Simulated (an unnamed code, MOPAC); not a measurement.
Enthalpy of formation at 298 K: 12 cases among silicon compounds with O, N or halogens, in kcal/mol, species as SMILES. Conventions: non-relativistic; valence correlation only; dispersion terms only where a functional's name holds one; 6-31G* and kin with 6d, 5d where marked; UHF or UKS for open shells; spin-orbit terms left out. Basis-set limits of correlation are two-point, X^-3; Hartree-Fock from the larger set (for Q and 5 zeta extrapolated as (X+1)exp(-9√X)). The bracket is a focal-point correction in the basis named. Ab initio and DFT rows: single points at B3LYP-D3(BJ) geometries (unnamed code), with unscaled harmonic terms from B3LYP/6-31G* (unnamed code) at its own minima, enthalpies of formation by atomisation with measured atoms. Semi-empirical rows: MOPAC heats of formation at their own minima for 298 K.

Coupled cluster (unnamed code) is a level with limits of its own, used here on species with T1 under 0.025 (0.045 for open shells) and stable references: (a) RI-MP2/CBS(aug-cc-pV(T+d)Z,aug-cc-pV(Q+d)Z)+[CCSD(T)-MP2]/aug-cc-pV(T+d)Z; (b) CCSD(T)/CBS(aug-cc-pV(T+d)Z,aug-cc-pV(Q+d)Z); (c) CCSD(T)/CBS(cc-pV(T+d)Z,cc-pV(Q+d)Z); (d) CCSD(T)/CBS(cc-pV(Q+d)Z,cc-pV(5+d)Z).

```csv
species,atoms,coupled cluster,difference of B3LYP/6-31G* (unnamed code),difference of PM3 (MOPAC),difference of HF/6-31G* (unnamed code),difference of SVWN5/6-31G* (unnamed code),difference of r2SCAN-D4/def2-TZVPD (unnamed code + dftd4),difference of wB97X-V/def2-TZVPD (unnamed code)
F[SiH2]F [difluorosilane],5,-188.5 (c),17.4,13.3,119.5,-43.5,6.7,4.6
N[Si](F)(F)F,7,-318.6 (b),31.7,10.1,224.9,-85.1,10.6,8.0
[SiH2]([SiH3])F [fluoro(silyl)silane],8,-77.7 (d),16.0,6.6,149.2,-52.7,4.4,-2.2
N[SiH2][SiH2]N,12,-22.0 (b),30.0,2.7,295.7,-92.3,9.3,-5.6
[SiH3]OCO[SiH3] [silyloxymethoxysilane],13,-119.8 (c),26.8,-1.5,307.7,-129.7,6.0,-1.6
C(=O)O[SiH](C)C,14,-133.9 (c),18.0,-7.8,370.4,-190.0,-3.1,-1.9
[Si](F)(C)(C)C [fluoro(trimethyl)silane],14,-136.4 (c),16.8,4.5,311.6,-154.3,0.7,1.1
C[SiH2]O[SiH2]C,15,-119.6 (c),30.5,6.6,329.0,-132.7,4.8,-0.1
C[Si](C)(N)N,15,-68.1 (c),30.0,5.3,386.6,-151.6,6.3,-2.6
C[SiH](C)OC[SiH3],18,-82.0 (c),26.3,-3.9,398.5,-182.8,2.3,-2.9
C[Si](C)(C)O[SiH2]Cl,18,-183.2 (a),43.0,5.3,414.0,-177.8,2.6,0.9
C(C)(N[SiH3])(C)C,19,-30.4 (a),19.8,2.3,439.6,-215.7,4.7,-3.0
```

```csv
level,cases,mean signed difference,mean absolute difference,median absolute difference,largest absolute difference
B3LYP/6-31G* (unnamed code),12,25.53,25.53,26.55,43.0
PM3 (MOPAC),12,3.62,5.82,5.30,13.3
HF/6-31G* (unnamed code),12,312.22,312.22,320.30,439.6
SVWN5/6-31G* (unnamed code),12,-134.02,134.02,142.15,215.7
r2SCAN-D4/def2-TZVPD (unnamed code + dftd4),12,4.61,5.12,4.75,10.6
wB97X-V/def2-TZVPD (unnamed code),12,-0.44,2.88,2.40,8.0
```

B3LYP/6-31G* lies above in 12 of 12 cases and within 2 kcal/mol in 0; mean signed difference 25.53 kcal/mol, mean absolute 25.53 kcal/mol (22.39 over the 7 cases of up to 14 atoms, 29.92 over the larger). These figures hold for the species listed.

How the rows were picked: cases drawn at random among the computed members of the class with clean coupled-cluster diagnostics. The batch they came from held 38 cases of this property in the class: 3 with a tabulated value, 34 with clean coupled cluster alone, 1 with neither, which enter no statistics. The levels are drawn from those run on every case listed, the commonest habits more often. No case is left out for the size of its miss. Left out are saddle points of the reference geometry, anions that the best level run finds unbound, excited spin states, species near biochemistry, 298 K rows of species without real B3LYP wavenumbers, cases with under five habitual levels, runs that failed or that the program found above a lower state of the same kind, table entries that another table contradicts, and a share of species set aside by lot.
